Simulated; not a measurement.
Np17+, configuration [Xe] 4f14 5d8. Method: Dirac Kohn-Sham, PBE, spin-unpolarised, spherical densities, point nucleus; open shells are shared between the two j in proportion to 2j + 1; computed with a radial shooting solver on a logarithmic mesh with Libxc functionals.

Normalised radial functions P(r) = r R(r) (large component), r in bohr:

| r | 4f5/2 | 5s1/2 | 5p3/2 |
|---|---|---|---|
| 0.0009424 | 0.0000 | 0.1521 | 0.0029 |
| 0.001247 | 0.0000 | 0.1801 | 0.0049 |
| 0.00165 | 0.0000 | 0.2106 | 0.0082 |
| 0.002183 | 0.0000 | 0.2419 | 0.0135 |
| 0.002888 | 0.0000 | 0.2712 | 0.0221 |
| 0.003821 | 0.0000 | 0.2937 | 0.0357 |
| 0.005056 | 0.0000 | 0.3020 | 0.0570 |
| 0.00669 | 0.0001 | 0.2861 | 0.0891 |
| 0.008852 | 0.0003 | 0.2339 | 0.1356 |
| 0.01171 | 0.0008 | 0.1343 | 0.1989 |
| 0.0155 | 0.0022 | -0.0161 | 0.2773 |
| 0.0205 | 0.0056 | -0.2020 | 0.3595 |
| 0.02713 | 0.0142 | -0.3757 | 0.4178 |
| 0.0359 | 0.0348 | -0.4527 | 0.4049 |
| 0.0475 | 0.0813 | -0.3354 | 0.2649 |
| 0.06284 | 0.1782 | 0.0101 | -0.0245 |
| 0.08315 | 0.3611 | 0.4463 | -0.3825 |
| 0.11 | 0.6626 | 0.6369 | -0.5846 |
| 0.1456 | 1.0757 | 0.2719 | -0.3703 |
| 0.1926 | 1.5062 | -0.4932 | 0.2550 |
| 0.2548 | 1.7708 | -0.9077 | 0.7978 |
| 0.3372 | 1.6962 | -0.3331 | 0.6086 |
| 0.4461 | 1.2818 | 0.8439 | -0.3415 |
| 0.5903 | 0.7332 | 1.5218 | -1.2524 |
| 0.781 | 0.2982 | 1.2249 | -1.3599 |
| 1.033 | 0.0783 | 0.5405 | -0.8004 |
| 1.367 | 0.0116 | 0.1258 | -0.2597 |
| 1.809 | 0.0008 | 0.0135 | -0.0417 |
| 2.394 | 0.0000 | 0.0005 | -0.0027 |
| 3.167 | 0.0000 | 0.0000 | -0.0001 |

4f5/2: eigenvalue -721.92 eV, 0 radial nodes, <r> = 0.342 bohr, 90 % of the charge inside 0.529 bohr. 5s1/2: eigenvalue -633.31 eV, 4 radial nodes at r = 0.0151, 0.0624, 0.162, 0.366 bohr, <r> = 0.641 bohr, 90 % of the charge inside 0.901 bohr. 5p3/2: eigenvalue -505.34 eV, 3 radial nodes at r = 0.0616, 0.174, 0.409 bohr, <r> = 0.731 bohr, 90 % of the charge inside 1.03 bohr.

Run time: the calculation behind this needed 0.17 s (wall time) on one thread of Arm Neoverse V2. The host was shared with other jobs, which can slow a run.
